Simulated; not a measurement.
Reaction (formal exchange of groups at a B–C bond): `CB(C)CN` + `ClC1CO1` → `CB(C)Cl` + `NCC1CO1`

Computed with an electronic-structure code on PBE0-D4/def2-TZVP structures; ΔE is electronic, products minus reactants. CCSD(T)/CBS adds triple-zeta CCSD(T) − MP2 to the extrapolated MP2 energy (def2 sets, frozen cores). Functionals use def2-TZVPP. Each species was taken in one conformer, which may not be the lowest.

`CB(C)CN`:

```xyz
15

C     0.122    1.540    0.456
B    -0.354    0.071    0.200
C    -1.674   -0.474    0.846
C     0.497   -0.895   -0.696
N     1.644   -0.315   -1.375
H    -0.608    2.179    0.957
H     1.017    1.511    1.095
H     0.449    2.017   -0.473
H    -2.522    0.071    0.410
H    -1.714   -0.248    1.918
H    -1.855   -1.542    0.705
H    -0.192   -1.310   -1.446
H     0.738   -1.767   -0.054
H     2.215   -1.023   -1.817
H     2.237    0.184   -0.725
```

`ClC1CO1`:

```xyz
7

Cl    0.232   -1.933   -0.821
C     0.547   -0.372   -0.085
C    -0.531    0.587    0.087
O     0.025   -0.153    1.178
H     1.576   -0.071   -0.248
H    -1.534    0.291   -0.203
H    -0.316    1.652    0.091
```

`CB(C)Cl`:

```xyz
10

C    -1.214   -0.136   -0.665
B     0.050    0.521   -0.034
C     1.174   -0.277    0.692
Cl    0.220    2.280   -0.150
H    -1.484   -1.077   -0.179
H    -0.960   -0.389   -1.704
H    -2.082    0.523   -0.706
H     2.151    0.206    0.662
H     0.887   -0.344    1.751
H     1.256   -1.306    0.332
```

`NCC1CO1`:

```xyz
12

N     0.514   -0.484    1.735
C     0.516    0.528    0.696
C     0.267    0.001   -0.692
C    -1.073   -0.020   -1.270
O    -0.117    0.944   -1.679
H    -0.352   -1.010    1.721
H     1.267   -1.147    1.599
H    -0.244    1.281    0.922
H     1.480    1.045    0.719
H     0.980   -0.746   -1.045
H    -1.333   -0.765   -2.019
H    -1.906    0.372   -0.689
```

CCSD(T)/CBS gives -1.42 eV.

Problem. Another level gave -1.44 eV. Which?
A. PBE-D4/def2-TZVPP
B. HF/def2-TZVPP
C. CCSD/def2-TZVPP
D. PBE0/def2-TZVPP

Solution. C. CCSD/def2-TZVPP -1.44, PBE0 -1.38, PBE-D4 -1.31, HF/def2-TZVPP -1.52 eV.

Largest T1 diagnostic among the species: 0.011.

From PBE to PBE0 (25 % exact exchange), in def2-TZVPP and without D4, ΔE moves by −0.06 eV. In def2-TZVPP, CCSD(T) changes the Hartree–Fock value by +0.08 eV (the triples alone add +0.01 eV) and MP2 changes it by +0.05 eV.

CCSD(T)/CBS has its own doubt, a few kJ/mol and more with outer-core shells, so smaller differences from it don't rank the levels.

Wall times of runs on species here (7 to 15 atoms): PBE-D4/def2-TZVPP single point (4 runs), 1 to 2.7 s each; PBE0-D4/def2-TZVPP single point (4 runs), 0.95 to 3 s each; PBE0-D4/def2-TZVP relaxation (4 runs), 8.5 to 58 s each; CCSD(T)/def2-TZVPP single point (4 runs), 25 s to 13 min each; PBE0-D4/def2-TZVP vibrational analysis (3 runs), 45 s to 3.2 min each. They ran on 4 threads of various AMD EPYC and Arm Neoverse processors (where recorded). Some hosts were shared, so the times are rough. The program was a development build.
